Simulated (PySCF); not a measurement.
C4H11ClGaN, singlet, geometry from GFN2-xTB (such geometries of metal compounds can be far from the true shape), atoms displaced at random by about 0.03 Å a coordinate; TPSS/STO-3G, gradient by finite differences run with PySCF.

The PySCF input:
```python
from pyscf import gto, scf, dft

mol = gto.M(
    atom='''
Ga    0.299028   -0.212859    0.004757
Cl    2.008208   -0.405165    1.198319
C     0.223772   -1.535634   -1.595390
C    -1.021837   -1.415652   -2.570067
H     0.193336   -2.555302   -1.151012
H     1.105582   -1.340024   -2.145523
H    -1.034784   -0.422950   -3.073627
H    -1.924117   -1.574761   -2.115656
H    -0.901841   -2.157344   -3.342224
N    -0.929735    1.162979    0.455703
C    -2.156059    1.396889   -0.255880
C    -0.740975    2.023404    1.560177
H    -2.987918    1.309410    0.338507
H    -2.144198    2.448819   -0.668045
H    -2.223019    0.755082   -1.104866
H    -0.701044    3.048397    1.332378
H    -1.598392    1.933239    2.301102
H     0.117635    1.742264    2.132460
''',
    basis='sto-3g',
    charge=0,
    spin=0,
    verbose=4,
)

mf = dft.RKS(mol)
mf.xc = 'tpss'
mf.conv_tol = 1e-11
mf.kernel()
scan, done = mf.as_scanner(), []
scan.scf_summary = {}
def energy(d):
    c = mol.atom_coords()
    c[13, 2] += d
    e = scan(mol.set_geom_(c, unit='Bohr', inplace=False))
    done.append(scan.converged)
    return e
h = 1e-3
fd = (energy(h) - energy(-h)) / (2 * h)
print('dE/dx =', fd)
```

Problem. Predict the main parts of the log of this PySCF run.

Solution. 
```
PySCF version 2.14.0

[INPUT] verbose = 4
[INPUT] num. atoms = 18
[INPUT] num. electrons = 90
[INPUT] charge = 0
[INPUT] spin (= nelec alpha-beta = 2S) = 0
[INPUT] symmetry False subgroup None
[INPUT] Mole.unit = angstrom
[INPUT] Symbol           X                Y                Z      unit          X                Y                Z       unit  Magmom
[...]
nuclear repulsion = 653.768931528151
number of shells = 39
number of NR pGTOs = 189
number of NR cGTOs = 63
basis = sto-3g
ecp = {}

******** <class 'pyscf.dft.rks.RKS'> ********
method = RKS
initial guess = minao
damping factor = 0
level_shift factor = 0
DIIS = <class 'pyscf.scf.diis.CDIIS'>
diis_start_cycle = 1
diis_space = 8
diis_damp = 0
SCF conv_tol = 1e-11
SCF conv_tol_grad = None
SCF max_cycles = 50
direct_scf = True
direct_scf_tol = 1e-13
XC library pyscf.dft.libxc version 7.1.2
    S. Lehtola, C. Steigemann, M. J. T. Oliveira, and M. A. L. Marques,  SoftwareX 7, 1–5 (2018)
XC functionals = tpss
    J. Tao, J. P. Perdew, V. N. Staroverov, and G. E. Scuseria,  Phys. Rev. Lett. 91, 146401 (2003)
    J. P. Perdew, J. Tao, V. N. Staroverov, and G. E. Scuseria,  J. Chem. Phys. 120, 6898 (2004)
    J. Tao, J. P. Perdew, V. N. Staroverov, and G. E. Scuseria,  Phys. Rev. Lett. 91, 146401 (2003)
    J. P. Perdew, J. Tao, V. N. Staroverov, and G. E. Scuseria,  J. Chem. Phys. 120, 6898 (2004)
radial grids:
    Treutler-Ahlrichs [JCP 102, 346 (1995); DOI:10.1063/1.469408] (M4) radial grids

becke partition: Becke, JCP 88, 2547 (1988); DOI:10.1063/1.454033
pruning grids: <function nwchem_prune>
grids dens level: 3
symmetrized grids: False
atomic radii adjust function: <function treutler_atomic_radii_adjust>
small_rho_cutoff = 0
Set gradient conv threshold to 3.16228e-06
Initial guess from minao.
tot grids = 218048
init E= -2566.70298667158
[...]
cycle= 1 E= -2568.59565059233  delta_E= -1.89  |g|= 0.581  |ddm|= 5.11
[...]
cycle= 2 E= -2529.06881794092  delta_E= 39.5  |g|= 7.65  |ddm|= 11.1
[...]
cycle= 3 E= -2565.90112917133  delta_E= -36.8  |g|= 2.96  |ddm|= 9.66
[...]
cycle= 4 E= -2565.85285744129  delta_E= 0.0483  |g|= 3.13  |ddm|= 2.95
[...]
cycle= 5 E= -2565.46414854691  delta_E= 0.389  |g|= 3.26  |ddm|=    3
[...]
cycle= 6 E= -2566.01263582855  delta_E= -0.548  |g|=  2.9  |ddm|= 2.34
[...]
cycle= 7 E= -2566.41751291031  delta_E= -0.405  |g|= 2.56  |ddm|= 2.66
[...]
cycle= 8 E= -2567.74007126147  delta_E= -1.32  |g|= 2.07  |ddm|= 2.99
[...]
[...]
SCF not converged.
converged SCF energy = -2568.78037171337
[...]
  17 H     -1.598392000000   1.933239000000   2.301102000000 AA   -3.020523119696   3.653292243328   4.348452564689 Bohr
  18 H      0.117635000000   1.742264000000   2.132460000000 AA    0.222297932663   3.292401796689   4.029765371590 Bohr

******** <class 'pyscf.scf.hf.RKS_Scanner'> ********
method = RKS_Scanner
initial guess = minao
damping factor = 0
level_shift factor = 0
DIIS = <class 'pyscf.scf.diis.CDIIS'>
diis_start_cycle = 1
diis_space = 8
diis_damp = 0
SCF conv_tol = 1e-11
SCF conv_tol_grad = None
SCF max_cycles = 50
direct_scf = True
direct_scf_tol = 1e-13
XC library pyscf.dft.libxc version 7.1.2
    S. Lehtola, C. Steigemann, M. J. T. Oliveira, and M. A. L. Marques,  SoftwareX 7, 1–5 (2018)
XC functionals = tpss
    J. Tao, J. P. Perdew, V. N. Staroverov, and G. E. Scuseria,  Phys. Rev. Lett. 91, 146401 (2003)
    J. P. Perdew, J. Tao, V. N. Staroverov, and G. E. Scuseria,  J. Chem. Phys. 120, 6898 (2004)
    J. Tao, J. P. Perdew, V. N. Staroverov, and G. E. Scuseria,  Phys. Rev. Lett. 91, 146401 (2003)
    J. P. Perdew, J. Tao, V. N. Staroverov, and G. E. Scuseria,  J. Chem. Phys. 120, 6898 (2004)
radial grids:
    Treutler-Ahlrichs [JCP 102, 346 (1995); DOI:10.1063/1.469408] (M4) radial grids

becke partition: Becke, JCP 88, 2547 (1988); DOI:10.1063/1.454033
pruning grids: <function nwchem_prune>
grids dens level: 3
symmetrized grids: False
atomic radii adjust function: <function treutler_atomic_radii_adjust>
small_rho_cutoff = 0
Set gradient conv threshold to 3.16228e-06
tot grids = 218048
init E= -2568.78028008965
[...]
cycle= 1 E= -2568.7803623573  delta_E= -8.23e-05  |g|= 0.00015  |ddm|= 0.000912
[...]
cycle= 2 E= -2568.78036231789  delta_E= 3.94e-08  |g|= 0.000375  |ddm|= 0.001
[...]
cycle= 3 E= -2568.78036233734  delta_E= -1.95e-08  |g|= 0.000298  |ddm|= 0.00109
[...]
cycle= 4 E= -2568.78036235564  delta_E= -1.83e-08  |g|= 0.000186  |ddm|= 0.001
[...]
cycle= 5 E= -2568.78036236918  delta_E= -1.35e-08  |g|= 1.08e-05  |ddm|= 0.000421
[...]
cycle= 6 E= -2568.78036236925  delta_E= -7e-11  |g|= 1.58e-06  |ddm|= 2.07e-05
[...]
cycle= 7 E= -2568.78036236923  delta_E= 2e-11  |g|= 6.26e-07  |ddm|= 3.91e-06
[...]
cycle= 8 E= -2568.78036236924  delta_E= -1.09e-11  |g|= 1.1e-07  |ddm|= 1.5e-06
[...]
cycle= 9 E= -2568.78036236924  delta_E= -3.64e-12  |g|= 1.66e-08  |ddm|= 4.29e-07
[...]
Extra cycle  E= -2568.78036236924  delta_E= 7.28e-12  |g|= 8.79e-08  |ddm|= 2.55e-07
converged SCF energy = -2568.78036236924
dE/dx = -0.00467206791654462
```

Convergence was not reached.
